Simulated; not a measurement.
Values are calculated unless marked as measured or tabulated.
All-electron atom: Ra XVI in [Xe] 4f14 5d5 (the NIST ground configuration). Level of theory: scalar-relativistic Kohn-Sham, r2SCAN, spin-polarised, spherical densities, finite nucleus; open shells are filled with parallel spins first (spin-orbit coupling, left out, can overturn this in heavy ions); meta-GGA in the generalised Kohn-Sham scheme; Fermi nuclear charge, rms radius 5.7211 fm (a radial shooting solver on a logarithmic mesh with Libxc functionals).

Normalised radial functions P(r) = r R(r), r in bohr:

r	4f up	4f down	5p up
0.001676	0.0000	0.0000	0.0102
0.001921	0.0000	0.0000	0.0127
0.0022	0.0000	0.0000	0.0158
0.002521	0.0000	0.0000	0.0196
0.002865	0.0000	0.0000	0.0241
0.003283	0.0000	0.0000	0.0298
0.003761	0.0000	0.0000	0.0369
0.004309	0.0000	0.0000	0.0455
0.004936	0.0000	0.0000	0.0560
0.005656	0.0000	0.0000	0.0688
0.006479	0.0001	0.0001	0.0840
0.007423	0.0001	0.0001	0.1022
0.008437	0.0002	0.0002	0.1222
0.009666	0.0002	0.0002	0.1468
0.01107	0.0004	0.0004	0.1750
0.01269	0.0007	0.0007	0.2064
0.01454	0.0011	0.0011	0.2407
0.01665	0.0018	0.0018	0.2767
0.01908	0.0029	0.0029	0.3128
0.02186	0.0046	0.0046	0.3461
0.02484	0.0071	0.0071	0.3719
0.02846	0.0112	0.0113	0.3888
0.03261	0.0176	0.0177	0.3896
0.03736	0.0274	0.0274	0.3682
0.0428	0.0420	0.0421	0.3189
0.04904	0.0636	0.0637	0.2375
0.05618	0.0948	0.0950	0.1232
0.06437	0.1392	0.1394	-0.0198
0.07316	0.1964	0.1967	-0.1706
0.08382	0.2776	0.2781	-0.3299
0.09603	0.3838	0.3844	-0.4624
0.11	0.5173	0.5182	-0.5374
0.126	0.6784	0.6795	-0.5261
0.1444	0.8632	0.8646	-0.4101
0.1654	1.0629	1.0646	-0.1913
0.1895	1.2634	1.2653	0.1016
0.2154	1.4360	1.4379	0.3949
0.2468	1.5822	1.5839	0.6537
0.2828	1.6685	1.6702	0.7822
0.324	1.6780	1.6798	0.7251
0.3712	1.6041	1.6062	0.4694
0.4252	1.4536	1.4557	0.0550
0.4872	1.2448	1.2461	-0.4345
0.5582	1.0032	1.0029	-0.8942
0.6344	0.7712	0.7688	-1.2103
0.7268	0.5455	0.5397	-1.3627
0.8327	0.3561	0.3492	-1.3142
0.954	0.2120	0.2060	-1.1071
1.093	0.1136	0.1094	-0.8177
1.252	0.0540	0.0516	-0.5269
1.435	0.0222	0.0211	-0.2928
1.644	0.0077	0.0073	-0.1382
1.868	0.0024	0.0023	-0.0578
2.14	0.0006	0.0005	-0.0188
2.452	0.0001	0.0001	-0.0049
2.809	0.0000	0.0000	-0.0010

4f up: eigenvalue -547.24 eV, 0 radial nodes, <r> = 0.384 bohr, 90 % of the charge inside 0.599 bohr. 4f down: eigenvalue -545.69 eV, 0 radial nodes, <r> = 0.383 bohr, 90 % of the charge inside 0.596 bohr. 5p up: eigenvalue -420.77 eV, 3 radial nodes at r = 0.0632, 0.181, 0.432 bohr, <r> = 0.791 bohr, 90 % of the charge inside 1.11 bohr.

Timing: the run behind this took 0.22 s (wall time) on one thread (processor not recorded).
